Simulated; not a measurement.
Eu I, configuration [Xe] 4f7 5d2 (not the ground configuration). All-electron calculation, Dirac Kohn-Sham, AM05, spin-unpolarised, spherical densities, finite nucleus; open shells fill j = l - 1/2 first; Fermi nuclear charge, rms radius 5.1115 fm. Program: a radial shooting solver on a logarithmic mesh with Libxc functionals.

Normalised radial functions P(r) = r R(r) (large component), r in bohr:

r           5s1/2    6p1/2   4f7/2
0.002478   0.0830   0.0015  0.0000
0.004037   0.1141   0.0030  0.0000
0.006577   0.1446   0.0058  0.0000
0.01071    0.1562   0.0113  0.0000
0.01745    0.1147   0.0209  0.0002
0.02843   -0.0152   0.0338  0.0011
0.04632   -0.1969   0.0407  0.0061
0.07546   -0.2212   0.0199  0.0289
0.1229     0.1179  -0.0355  0.1130
0.2002     0.3517  -0.0526  0.3387
0.3262    -0.2301   0.0425  0.7194
0.5314    -0.4379   0.0728  1.0018
0.8657     0.6068  -0.0900  0.8959
1.41       0.9530  -0.1339  0.5530
2.297      0.3569   0.0923  0.2563
3.743      0.0370   0.3477  0.0984
6.097      0.0007   0.4036  0.0344
9.932      0.0000   0.2256  0.0097
16.18      0.0000   0.0510  0.0017

5s1/2: eigenvalue -42.846 eV, 4 radial nodes at r = 0.0272, 0.108, 0.283, 0.671 bohr, <r> = 1.39 bohr, 90 % of the charge inside 2.00 bohr. 6p1/2 (empty): eigenvalue -1.130 eV, 4 radial nodes at r = 0.0918, 0.273, 0.683, 1.96 bohr, <r> = 6.61 bohr, 90 % of the charge inside 10.2 bohr. 4f7/2: eigenvalue -0.788 eV, 0 radial nodes, <r> = 1.02 bohr, 90 % of the charge inside 1.81 bohr.

The run behind this needed 0.21 s of wall time on one thread (processor not recorded).
